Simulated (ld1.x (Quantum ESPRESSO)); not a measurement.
# ruthenium (Ru): PAW pseudisation with PBE, scalar-relativistic reference atom.

ld1.x (Quantum ESPRESSO) 7.5 input, shortened:

```
&input
   title='Ru', zed=44., rel=1, dft='PBE', iswitch=3,
   config='[Kr] 4d7 5s1 5p0'
 /
 &inputp
   pseudotype=3, lpaw=.true., tm=.true., lloc=-1, rcloc=1.15,
   nlcc=.true., new_core_ps=.true., rcore=0.90,
   which_augfun='BESSEL', rmatch_augfun=0.95
 /
6
4S  1  0   2.00   0.00  1.30  1.50  0.0
5S  2  0   1.00   0.00  1.30  1.50  0.0
4P  2  1   6.00   0.00  1.65  1.85  0.0
5P  3  1   0.00   0.00  1.65  1.85  0.0
4D  3  2   7.00   0.00  1.10  1.35  0.0
4D  3  2   0.00   0.15  1.10  1.35  0.0
 &test
   configts(1)='4s2 4p6 4d7 5s1 5p0'
 /
```

All-electron outer shells of the reference configuration (PBE, scalar-relativistic, ld1.x):

```
shell  level (eV)  outermost node (bohr)  outermost maximum (bohr)
   3p     -447.22                   0.16                      0.36
   3d     -273.12                      –                      0.30
   4s      -76.37                   0.48                      0.92
   4p      -46.42                   0.49                      0.98
   4d       -5.20                   0.48                      1.21
   5s       -4.24                   1.24                      2.73
   5p       -0.91                   1.41                      3.97
```

Q: Is the overlap operator S = 1 + Σ q|β⟩⟨β| positive definite (Bessel basis up to 400 Ry)?

A: No: its lowest eigenvalue is -0.218, in the p channel, so the generalised eigenproblem breaks down once the basis is large enough.

Its largest configuration-test error is +9.3 meV (4s2 4p6 4d5 5s0 5p0). Test run stopped at test 5 of 7 (negative rho).

The ghost test of this file was not conclusive. Its overlap operator is not positive definite in a basis up to 400 Ry (lowest eigenvalue s -0.06, p -0.22), so the file is unfit for use: the generalised eigenproblem breaks down once the basis is large enough, and its test numbers describe a broken file.

Time and hardware: the calculation behind this took 8.2 s of wall time on one thread (processor not recorded).
